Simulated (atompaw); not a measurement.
**Logarithmic derivatives: Te (Z = 52), PAW (atompaw)**

| Quantity | Value |
| --- | --- |
| Element | Te |
| Generator | atompaw 4.2.0.5 |
| Type | PAW |
| Functional | PBE |
| Relativity | scalar-relativistic |
| Frozen core | [Kr] 4d10 |
| Valence charge | 6 |
| Reference configuration | 5s2 5p4 |
| Partial waves | 5s (bound): rc 2.10 bohr; 5s channel at 0.9 Ry: rc 1.90 bohr; 5p (bound): rc 2.10 bohr; 5p channel at 0.55 Ry: rc 2.10 bohr; 5d channel at 0.05 Ry: rc 2.10 bohr; 5d channel at 2.8 Ry: rc 2.10 bohr |
| Local potential | bessel scheme, radius 2.05 bohr |
| Core correction | smooth core density matched at 1.10 bohr |
| Augmentation charge | besselshape compensation charge, radius 1.70 bohr; PAW radius 2.10 bohr; waves and projectors: custom rrkj gramschmidtortho |

The phase is arctan(r·u′/u) with u = r·R(r), unwrapped; energies in Ry, scanned from -3 to 5 Ry. A pole is an energy at which the radial function vanishes at the test radius. The pseudo phase is shifted by a multiple of π to meet the all-electron one at the reference energy, and phase errors are pseudo minus all-electron; the curves can meet again beyond the range given. Levels narrower than the energy grid can be missing from the lists of poles.

**Question.** For each channel, where are the poles, and over which energies does the pseudopotential scatter like the atom?

**Answer.**

```
channel  radius (bohr)  reference energy (Ry)  poles, all-electron  poles, pseudo  unbroken range about the reference energy with phases within 0.05 rad  phase error 1 Ry above the reference energy (rad)
      s           2.11                  -1.11                 1.69           1.69                                                        the whole range                                             -0.000
      p           2.11                  -0.44                 3.48           3.44                                                        the whole range                                             -0.000
      d           2.11                   0.05                -2.90           1.01                                                            -2.1 to 0.8                                             -2.857
```

Phases in the s channel:

```json
{"E (Ry)": "-3.00", "all-electron": "1.086", "pseudo": "1.086"}
{"E (Ry)": "-2.76", "all-electron": "1.027", "pseudo": "1.027"}
{"E (Ry)": "-2.52", "all-electron": "0.948", "pseudo": "0.948"}
{"E (Ry)": "-2.28", "all-electron": "0.837", "pseudo": "0.837"}
{"E (Ry)": "-2.04", "all-electron": "0.674", "pseudo": "0.674"}
{"E (Ry)": "-1.80", "all-electron": "0.431", "pseudo": "0.431"}
{"E (Ry)": "-1.56", "all-electron": "0.083", "pseudo": "0.083"}
{"E (Ry)": "-1.32", "all-electron": "-0.326", "pseudo": "-0.327"}
{"E (Ry)": "-1.08", "all-electron": "-0.685", "pseudo": "-0.685"}
{"E (Ry)": "-0.84", "all-electron": "-0.940", "pseudo": "-0.940"}
{"E (Ry)": "-0.60", "all-electron": "-1.111", "pseudo": "-1.111"}
{"E (Ry)": "-0.36", "all-electron": "-1.227", "pseudo": "-1.227"}
{"E (Ry)": "-0.12", "all-electron": "-1.310", "pseudo": "-1.310"}
{"E (Ry)": "0.12", "all-electron": "-1.372", "pseudo": "-1.372"}
{"E (Ry)": "0.36", "all-electron": "-1.420", "pseudo": "-1.420"}
{"E (Ry)": "0.60", "all-electron": "-1.458", "pseudo": "-1.458"}
{"E (Ry)": "0.84", "all-electron": "-1.490", "pseudo": "-1.490"}
{"E (Ry)": "1.08", "all-electron": "-1.517", "pseudo": "-1.517"}
{"E (Ry)": "1.32", "all-electron": "-1.540", "pseudo": "-1.540"}
{"E (Ry)": "1.56", "all-electron": "-1.561", "pseudo": "-1.561"}
{"E (Ry)": "1.80", "all-electron": "-1.579", "pseudo": "-1.579"}
{"E (Ry)": "2.04", "all-electron": "-1.596", "pseudo": "-1.596"}
{"E (Ry)": "2.28", "all-electron": "-1.612", "pseudo": "-1.612"}
{"E (Ry)": "2.52", "all-electron": "-1.627", "pseudo": "-1.627"}
{"E (Ry)": "2.76", "all-electron": "-1.641", "pseudo": "-1.642"}
{"E (Ry)": "3.00", "all-electron": "-1.656", "pseudo": "-1.656"}
{"E (Ry)": "3.24", "all-electron": "-1.670", "pseudo": "-1.670"}
{"E (Ry)": "3.48", "all-electron": "-1.684", "pseudo": "-1.684"}
{"E (Ry)": "3.72", "all-electron": "-1.698", "pseudo": "-1.699"}
{"E (Ry)": "3.96", "all-electron": "-1.713", "pseudo": "-1.714"}
{"E (Ry)": "4.20", "all-electron": "-1.729", "pseudo": "-1.731"}
{"E (Ry)": "4.44", "all-electron": "-1.746", "pseudo": "-1.748"}
{"E (Ry)": "4.68", "all-electron": "-1.764", "pseudo": "-1.768"}
{"E (Ry)": "4.92", "all-electron": "-1.784", "pseudo": "-1.789"}
```

Run time: the atompaw run behind this took 4.2 s of wall time on one thread (processor not recorded).
